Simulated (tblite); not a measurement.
Compound: C3H9OSi (doublet state).
Bonds: C1–C2, C2–C3, C2–O4, O4–Si5. Hydrogens: H6, H7, H8 on C1; H9 on C2; H10, H11, H12 on C3; H13, H14 on Si5.

Computed with GFN2-xTB (tblite), gas phase: L-BFGS steps from a force-field or distance-geometry start until the largest atomic force falls under 0.01 eV/Å.

Step 36: E = -457.0686 eV
```
atom  x, y, z in Å  |  force x, y, z in eV/Å
C1     -1.4606   -0.8590    0.0975    0.001  -0.003   0.013
C2     -0.2880   -0.0387    0.6306    0.003  -0.033  -0.034
C3     -0.4792    1.4484    0.3374    0.017  -0.041   0.017
O4      0.8718   -0.5054    0.0051   -0.012   0.000  -0.018
Si5     2.3762   -0.8178    0.5291    0.007   0.003  -0.012
H6     -2.3645   -0.6363    0.6566   -0.024  -0.006  -0.013
H7     -1.6198   -0.6321   -0.9545   -0.006  -0.006   0.023
H8     -1.2292   -1.9177    0.1881   -0.045  -0.001   0.033
H9     -0.2021   -0.1868    1.7206   -0.012   0.010  -0.078
H10    -1.4082    1.7982    0.7804    0.024   0.010  -0.003
H11     0.3501    2.0211    0.7458    0.000   0.007  -0.005
H12    -0.5156    1.6036   -0.7393    0.009   0.010   0.036
H13     2.8500   -1.6874   -0.5299    0.001   0.019   0.015
H14     3.1185    0.4094    0.7904    0.038   0.032   0.026
```

Step 37: E = -457.0692 eV
```
atom  x, y, z in Å  |  force x, y, z in eV/Å
C1     -1.4621   -0.8595    0.0979    0.009   0.005   0.011
C2     -0.2875   -0.0410    0.6290   -0.001  -0.023  -0.021
C3     -0.4775    1.4471    0.3378    0.025  -0.041   0.016
O4      0.8709   -0.5122    0.0030   -0.015   0.018   0.005
Si5     2.3770   -0.8167    0.5298   -0.036  -0.001  -0.026
H6     -2.3679   -0.6301    0.6524   -0.003  -0.015  -0.022
H7     -1.6148   -0.6358   -0.9559   -0.016  -0.018   0.027
H8     -1.2326   -1.9184    0.1950   -0.060   0.008   0.027
H9     -0.2007   -0.1875    1.7188   -0.011   0.001  -0.067
H10    -1.4047    1.7993    0.7837    0.032  -0.008  -0.016
H11     0.3528    2.0184    0.7462    0.005   0.003  -0.009
H12    -0.5146    1.6038   -0.7386    0.004   0.012   0.037
H13     2.8499   -1.6815   -0.5324    0.015   0.007   0.007
H14     3.1114    0.4138    0.7913    0.053   0.050   0.032
```

Step 38: E = -457.0700 eV
```
atom  x, y, z in Å  |  force x, y, z in eV/Å
C1     -1.4641   -0.8602    0.0984    0.006   0.008   0.003
C2     -0.2874   -0.0443    0.6276   -0.006  -0.004  -0.003
C3     -0.4747    1.4446    0.3385    0.030  -0.024   0.010
O4      0.8696   -0.5213    0.0033   -0.013   0.034   0.014
Si5     2.3788   -0.8149    0.5302   -0.066   0.010  -0.034
H6     -2.3729   -0.6224    0.6455    0.019  -0.018  -0.025
H7     -1.6082   -0.6412   -0.9575   -0.027  -0.031   0.021
H8     -1.2389   -1.9192    0.2043   -0.071   0.012   0.019
H9     -0.2014   -0.1883    1.7166   -0.005  -0.014  -0.029
H10    -1.3993    1.8009    0.7877    0.035  -0.027  -0.024
H11     0.3570    2.0147    0.7456    0.016  -0.004  -0.009
H12    -0.5136    1.6034   -0.7373    0.000   0.014   0.026
H13     2.8496   -1.6726   -0.5376    0.030  -0.004   0.000
H14     3.1048    0.4204    0.7927    0.054   0.050   0.033
```

Question: Estimate the geometry and energy of step 39. (The exact step hangs on the optimiser's Hessian estimate; all steps are aligned on step 38, rigid shifts and turns removed.)

Answer: E = -457.0707 eV, largest force 0.082 eV/Å
```
atom  x, y, z in Å  |  force x, y, z in eV/Å
C1     -1.4662   -0.8607    0.0987   -0.005   0.005  -0.008
C2     -0.2878   -0.0479    0.6271   -0.011   0.014   0.013
C3     -0.4712    1.4414    0.3394    0.028   0.002   0.000
O4      0.8680   -0.5306    0.0062   -0.006   0.042   0.005
Si5     2.3807   -0.8124    0.5299   -0.067   0.033  -0.033
H6     -2.3783   -0.6144    0.6368    0.031  -0.014  -0.019
H7     -1.6012   -0.6476   -0.9592   -0.035  -0.038   0.005
H8     -1.2474   -1.9199    0.2144   -0.071   0.009   0.012
H9     -0.2038   -0.1894    1.7150    0.000  -0.029   0.022
H10    -1.3926    1.8025    0.7913    0.028  -0.042  -0.023
H11     0.3622    2.0105    0.7442    0.030  -0.013  -0.005
H12    -0.5129    1.6022   -0.7355   -0.001   0.012   0.006
H13     2.8495   -1.6621   -0.5448    0.040  -0.008  -0.001
H14     3.1002    0.4280    0.7944    0.040   0.028   0.027
```

The energy changes by -0.0007 eV. The first-order estimate −F·Δx gives -0.0010 eV and the mean of the old and new forces, exact on a quadratic surface, -0.0008 eV. The step makes an angle of 79° with the force vector and moves no atom by more than 0.013 Å.

The cost below is that of the whole relaxation. Time: 0.42 s. Hardware: an Arm Neoverse V1 with one thread, no GPU, on a shared host.
